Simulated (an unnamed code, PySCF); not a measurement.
Gas-phase reaction in SMILES: ClB(Cl)Cl [trichloroborane] → ClB(Cl)Cl as triplet, charge 0
All structures are relaxed separately with B3LYP-D3(BJ) in the unnamed code; no conformer search. The spin state of an ion or metal species was assumed, not searched.

Property: adiabatic triplet-singlet gap (electronic energy difference), in eV. Frozen core in correlated methods unless marked; unrestricted references for open shells; no spin-orbit coupling. No relativistic terms. Basis-set limits of correlation are two-point, X^-3; Hartree-Fock from the larger set. The bracket is a focal-point correction in the basis named.

```
level                                                                 program  adiabatic triplet-singlet gap (eV)  minus last row
-------------------------------------------------------------  --------------  ----------------------------------  --------------
HF/cc-pVTZ                                                            unnamed                                4.72           -0.31
HF-D3(BJ)/def2-TZVPD                                            PySCF + dftd3                                4.68           -0.35
BLYP/def2-TZVPD                                                       unnamed                                4.45           -0.58
PBE0/def2-SVP                                                         unnamed                                4.74           -0.29
r2SCAN0/def2-TZVPD                                                    unnamed                                4.61           -0.42
CAM-B3LYP-D4/def2-TZVPD                                       unnamed + dftd4                                4.81           -0.22
wB97M-V/def2-TZVPD                                                    unnamed                                5.04            0.01
B2PLYP-D3(BJ)/def2-TZVPD                                      unnamed + dftd3                                4.84           -0.19
SCS-MP2/STO-3G                                                        unnamed                                5.23            0.20
SCS-MP2/6-31G*                                                        unnamed                                5.27            0.24
CCSD/6-31G                                                            unnamed                                4.75           -0.28
CCSD/6-31G*                                                           unnamed                                5.14            0.11
CCSD/cc-pV(D+d)Z                                                      unnamed                                5.03            0.00
CCSD(T)/6-31G                                                         unnamed                                4.77           -0.26
RI-MP2/CBS(cc-pV(T+d)Z,cc-pV(Q+d)Z)+[CCSD(T)-MP2]/cc-pV(T+d)Z         unnamed                                5.03            0.00
```
